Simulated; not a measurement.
Species: U XXIV. Configuration: [Xe] 4f14 5d1 (the NIST ground configuration).

Method: non-relativistic Kohn-Sham, TPSS, spin-polarised, spherical densities, point nucleus; open shells are filled with parallel spins first (spin-orbit coupling, left out, can overturn this in heavy ions); meta-GGA in the generalised Kohn-Sham scheme; relativity is left out, which matters for an element this heavy; computed with a radial shooting solver on a logarithmic mesh with Libxc functionals.

Energy parts (hartree):
total: -25472.8352
kinetic: 25468.6167
electron-nucleus: -59035.1426
Hartree: 8507.0981
exchange-correlation: -413.4074

Orbitals (lengths in bohr, moments of r in powers of bohr; r(max) is where P^2 peaks):
[
 {"orbital": "1s up", "occ.": "1", "eigenvalue (hartree)": "-3713.647", "r(max)": "0.01091", "<1/r>": "91.46"},
 {"orbital": "1s down", "occ.": "1", "eigenvalue (hartree)": "-3713.647", "r(max)": "0.01091", "<1/r>": "91.46"},
 {"orbital": "2s up", "occ.": "1", "eigenvalue (hartree)": "-660.3978", "r(max)": "0.05903", "<1/r>": "21.69"},
 {"orbital": "2s down", "occ.": "1", "eigenvalue (hartree)": "-660.3861", "r(max)": "0.05902", "<1/r>": "21.69"},
 {"orbital": "2p up", "occ.": "3", "eigenvalue (hartree)": "-639.4281", "r(max)": "0.04570", "<1/r>": "21.73"},
 {"orbital": "2p down", "occ.": "3", "eigenvalue (hartree)": "-639.4195", "r(max)": "0.04570", "<1/r>": "21.73"},
 {"orbital": "3s up", "occ.": "1", "eigenvalue (hartree)": "-180.9710", "r(max)": "0.1594", "<1/r>": "8.547"},
 {"orbital": "3s down", "occ.": "1", "eigenvalue (hartree)": "-180.9670", "r(max)": "0.1594", "<1/r>": "8.547"},
 {"orbital": "3p up", "occ.": "3", "eigenvalue (hartree)": "-170.7563", "r(max)": "0.1494", "<1/r>": "8.508"},
 {"orbital": "3p down", "occ.": "3", "eigenvalue (hartree)": "-170.7521", "r(max)": "0.1494", "<1/r>": "8.508"},
 {"orbital": "3d up", "occ.": "5", "eigenvalue (hartree)": "-151.7745", "r(max)": "0.1165", "<1/r>": "8.458"},
 {"orbital": "3d down", "occ.": "5", "eigenvalue (hartree)": "-151.7663", "r(max)": "0.1165", "<1/r>": "8.458"},
 {"orbital": "4s up", "occ.": "1", "eigenvalue (hartree)": "-59.81752", "r(max)": "0.3470", "<1/r>": "3.888"},
 {"orbital": "4s down", "occ.": "1", "eigenvalue (hartree)": "-59.81199", "r(max)": "0.3470", "<1/r>": "3.888"},
 {"orbital": "4p up", "occ.": "3", "eigenvalue (hartree)": "-55.08807", "r(max)": "0.3436", "<1/r>": "3.812"},
 {"orbital": "4p down", "occ.": "3", "eigenvalue (hartree)": "-55.08101", "r(max)": "0.3436", "<1/r>": "3.812"},
 {"orbital": "4d up", "occ.": "5", "eigenvalue (hartree)": "-46.30795", "r(max)": "0.3308", "<1/r>": "3.666"},
 {"orbital": "4d down", "occ.": "5", "eigenvalue (hartree)": "-46.29743", "r(max)": "0.3309", "<1/r>": "3.667"},
 {"orbital": "4f up", "occ.": "7", "eigenvalue (hartree)": "-34.18637", "r(max)": "0.2802", "<1/r>": "3.442"},
 {"orbital": "4f down", "occ.": "7", "eigenvalue (hartree)": "-34.17395", "r(max)": "0.2802", "<1/r>": "3.443"},
 {"orbital": "5s up", "occ.": "1", "eigenvalue (hartree)": "-26.41582", "r(max)": "0.6930", "<1/r>": "1.930"},
 {"orbital": "5s down", "occ.": "1", "eigenvalue (hartree)": "-26.34658", "r(max)": "0.6925", "<1/r>": "1.932"},
 {"orbital": "5p up", "occ.": "3", "eigenvalue (hartree)": "-24.44217", "r(max)": "0.7082", "<1/r>": "1.866"},
 {"orbital": "5p down", "occ.": "3", "eigenvalue (hartree)": "-24.37238", "r(max)": "0.7078", "<1/r>": "1.867"},
 {"orbital": "5d up", "occ.": "1", "eigenvalue (hartree)": "-20.90093", "r(max)": "0.7401", "<1/r>": "1.738"},
 {"orbital": "5d down", "occ.": "0", "eigenvalue (hartree)": "-20.83200", "r(max)": "0.7401", "<1/r>": "1.738"},
 {"orbital": "6s up", "occ.": "0", "eigenvalue (hartree)": "-14.88039", "r(max)": "1.229", "<1/r>": "1.137"},
 {"orbital": "6s down", "occ.": "0", "eigenvalue (hartree)": "-14.85140", "r(max)": "1.230", "<1/r>": "1.136"},
 {"orbital": "6p up", "occ.": "0", "eigenvalue (hartree)": "-13.96491", "r(max)": "1.271", "<1/r>": "1.098"},
 {"orbital": "6p down", "occ.": "0", "eigenvalue (hartree)": "-13.93681", "r(max)": "1.271", "<1/r>": "1.098"}
]

The highest occupied level is 5d up at -568.74 eV. For comparison, the ionisation energy in NIST's Atomic Spectra Database is 585 eV (theoretical). In exact Kohn-Sham theory the highest level is minus the ionisation energy; the functional's error, spin-orbit coupling or QED terms that a run lacks, the filling of open shells and the uncertainty of a tabulated value can all part the two. The density falls to 0.001 e/bohr^3 at r = 1.66 bohr. Summed over all electrons, <r^2> = 10.37 bohr^2, which gives a Langevin (diamagnetic) susceptibility term of -8.21 x 10^-6 cm^3/mol. Spin moment in Bohr magnetons: 1. The electron density at the nucleus is 5.622e+05 e/bohr^3. The spin density at the nucleus is -1.749 e/bohr^3 (1s -0.007, 2s -0.494, 3s -0.390, 4s 0.482, 5s -1.341). Virial ratio -V/T = 2.00017.

The run behind this took 0.22 s on one thread (processor not recorded).
